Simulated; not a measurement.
Consider the formal exchange of groups at a B–O bond: `O[BH][GeH3]` + `CCC1=CS1` → `CC[BH][GeH3]` + `OC1=CS1`.

Calculated with an electronic-structure code (gas phase, PBE0-D4/def2-TZVP geometries, no zero-point term in ΔE). CBS: MP2 limit from def2 TZ/QZ plus the TZ coupled-cluster correction, frozen cores. Functionals use def2-TZVPP. For Ge outer-core shells are correlated without core-valence functions, which leaves a few kJ/mol of doubt a bond. Scalar relativity is left out up to krypton. One conformer a species, not always the lowest.

```json
{"level": "PBE0-D4", "ΔE (kJ/mol)": "191.3", "difference from CCSD(T)/CBS": "-14.0"}
{"level": "B2PLYP", "ΔE (kJ/mol)": "204.6", "difference from CCSD(T)/CBS": "-0.7"}
{"level": "PBE", "ΔE (kJ/mol)": "188.5", "difference from CCSD(T)/CBS": "-16.8"}
{"level": "MP2/def2-TZVPP", "ΔE (kJ/mol)": "210.8", "difference from CCSD(T)/CBS": "5.5"}
{"level": "CCSD/def2-TZVPP", "ΔE (kJ/mol)": "204.8", "difference from CCSD(T)/CBS": "-0.5"}
{"level": "CCSD(T)/def2-TZVPP", "ΔE (kJ/mol)": "204.4", "difference from CCSD(T)/CBS": "-0.9"}
{"level": "HF/def2-QZVPP", "ΔE (kJ/mol)": "209.0", "difference from CCSD(T)/CBS": "3.7"}
{"level": "SCS-MP2/def2-QZVPP", "ΔE (kJ/mol)": "211.3", "difference from CCSD(T)/CBS": "6.0"}
{"level": "HF/CBS(def2)", "ΔE (kJ/mol)": "209.1", "difference from CCSD(T)/CBS": "3.8"}
{"level": "MP2/CBS(def2)", "ΔE (kJ/mol)": "211.7", "difference from CCSD(T)/CBS": "6.4"}
{"level": "CCSD(T)/CBS", "ΔE (kJ/mol)": "205.3", "difference from CCSD(T)/CBS": "0"}
```

Largest T1 diagnostic among the species: 0.013.

From PBE to PBE0 (25 % exact exchange), in def2-TZVPP and without D4, ΔE moves by +3.7 kJ/mol.

CCSD(T)/CBS has its own doubt, a few kJ/mol and more with outer-core shells, so smaller differences from it don't rank the levels.

Wall times of runs on species here (6 to 13 atoms): PBE0-D4/def2-TZVPP single point (4 runs), 1.5 to 3.5 s each on 2 to 4 threads; MP2/def2-QZVPP single point (4 runs), 11 to 33 s each on 2 to 4 threads; PBE0-D4/def2-TZVP relaxation (4 runs), 17 to 28 s each on 2 to 4 threads; PBE0-D4/def2-TZVP vibrational analysis (2 runs), 53 to 61 s each on 2 threads; CCSD(T)/def2-TZVPP single point (4 runs), 29 s to 4.3 min each on 2 to 4 threads. They ran on various Arm Neoverse and Intel Xeon processors. The hosts were shared, so the times are rough. The program was a development build.
